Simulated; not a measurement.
The numbers below are computed, except where a source is named.
All-electron atom: the curium ion Cm10+ in [Hg] 5f4 6p2. Level of theory: non-relativistic Kohn-Sham, TPSS, spin-polarised, spherical densities, point nucleus; open shells are filled with parallel spins first (spin-orbit coupling, left out, can overturn this in heavy ions); meta-GGA in the generalised Kohn-Sham scheme; relativity is left out, which matters for an element this heavy (a radial shooting solver on a logarithmic mesh with Libxc functionals).

Normalised radial functions P(r) = r R(r), r in bohr:

r	5d up	6s down	6p up
0.0006953	0.0000	0.0269	0.0005
0.0009274	0.0000	0.0351	0.0009
0.001237	0.0000	0.0454	0.0016
0.00165	0.0001	0.0581	0.0029
0.0022	0.0001	0.0732	0.0050
0.002935	0.0003	0.0905	0.0085
0.003914	0.0007	0.1087	0.0145
0.005221	0.0017	0.1253	0.0242
0.006963	0.0038	0.1358	0.0394
0.009287	0.0083	0.1332	0.0624
0.01239	0.0180	0.1087	0.0949
0.01652	0.0374	0.0537	0.1360
0.02204	0.0745	-0.0333	0.1792
0.02939	0.1401	-0.1364	0.2075
0.0392	0.2436	-0.2122	0.1918
0.0527	0.3833	-0.1929	0.0965
0.07029	0.5068	-0.0354	-0.0746
0.09375	0.5168	0.1983	-0.2483
0.125	0.2903	0.3076	-0.2714
0.1668	-0.1867	0.1007	-0.0368
0.2224	-0.6625	-0.2971	0.3097
0.2967	-0.6882	-0.3993	0.3729
0.3957	-0.0503	0.0632	-0.0484
0.5278	0.8586	0.5815	-0.5406
0.7039	1.3291	0.3801	-0.4335
0.9388	1.0883	-0.4572	0.3081
1.252	0.5456	-1.0355	0.9532
1.67	0.1629	-0.8636	0.9176
2.228	0.0251	-0.3670	0.4425
2.971	0.0017	-0.0747	0.1052
3.963	0.0000	-0.0060	0.0103

5d up: eigenvalue -275.45 eV, 2 radial nodes at r = 0.151, 0.402 bohr, <r> = 0.789 bohr, 90 % of the charge inside 1.14 bohr. 6s down: eigenvalue -163.24 eV, 5 radial nodes at r = 0.0199, 0.0736, 0.180, 0.384, 0.811 bohr, <r> = 1.40 bohr, 90 % of the charge inside 1.94 bohr. 6p up: eigenvalue -148.81 eV, 4 radial nodes at r = 0.0627, 0.172, 0.386, 0.845 bohr, <r> = 1.47 bohr, 90 % of the charge inside 2.05 bohr.

Time and hardware: the run behind this took 0.21 s of wall time on one thread (processor not recorded).
